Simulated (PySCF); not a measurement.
# CmSi: frontier orbitals

PBE at R = 2.739 Å; Cm ANO-RCC-VDZP, Si ANO-RCC-VDZP; spin-free X2C with a Gaussian nucleus (PySCF 2.14). State: 2S+1 = 11, about 7.1 electrons in the 5f shell (Mulliken). Only the outer orbitals are listed, counted within each symmetry.

| spin | orbital | occ. | ε (eV) | on Cm (%) | main shells (%) |
| --- | --- | --- | --- | --- | --- |
| α | 21σ | 1 | -5.13 | 61 | 60 Cm s, 33 Si p |
| α | 12π | 1 | -4.41 | 32 | 67 Si p, 28 Cm d |
| α | 12π | 1 | -4.41 | 32 | 67 Si p, 28 Cm d |
| α | 22σ | 1 | -3.74 | 71 | 43 Cm d, 27 Si p, 26 Cm s |
| α | 6δ | 0 | -2.60 | 99 | 100 Cm d |
| α | 6δ | 0 | -2.60 | 99 | 100 Cm d |
| α | 13π | 0 | -1.87 | 83 | 60 Cm d, 23 Cm p, 16 Si p |
| β | 20σ | 1 | -4.10 | 62 | 50 Cm s, 33 Si p, 9 Cm f |
| β | 2φ | 0 | -3.75 | 100 | 100 Cm f |
| β | 2φ | 0 | -3.75 | 100 | 100 Cm f |
| β | 5δ | 0 | -3.59 | 100 | 100 Cm f |

Task: Which are the highest filled and the lowest empty level, where do they sit, and how wide is the gap?

Result: Highest filled α 22σ at -3.74 eV (in %: 43 Cm d, 27 Si p, 26 Cm s); lowest empty β 2φ at -3.75 eV (in %: 100 Cm f); the gap at PBE is -0.01 eV.

```json
{"bond order (Mayer)": "1.93", "⟨S²⟩": "30.010", "charge on Cm (Mulliken, basis-dependent)": "0.21", "charge on Cm (Löwdin, basis-dependent)": "0.12", "dipole moment (positive dipole means Cm(−)Si(+))": "-3.95 D", "polarisability along the bond": "196.1 bohr³", "polarisability across the bond": "103.9 bohr³"}
```

Spin–orbit coupling is left out, which matters for elements this heavy, above all for dissociation energies. The state is the lowest single determinant that the PBE0 search found; with open d or f shells the true ground state can be another one.
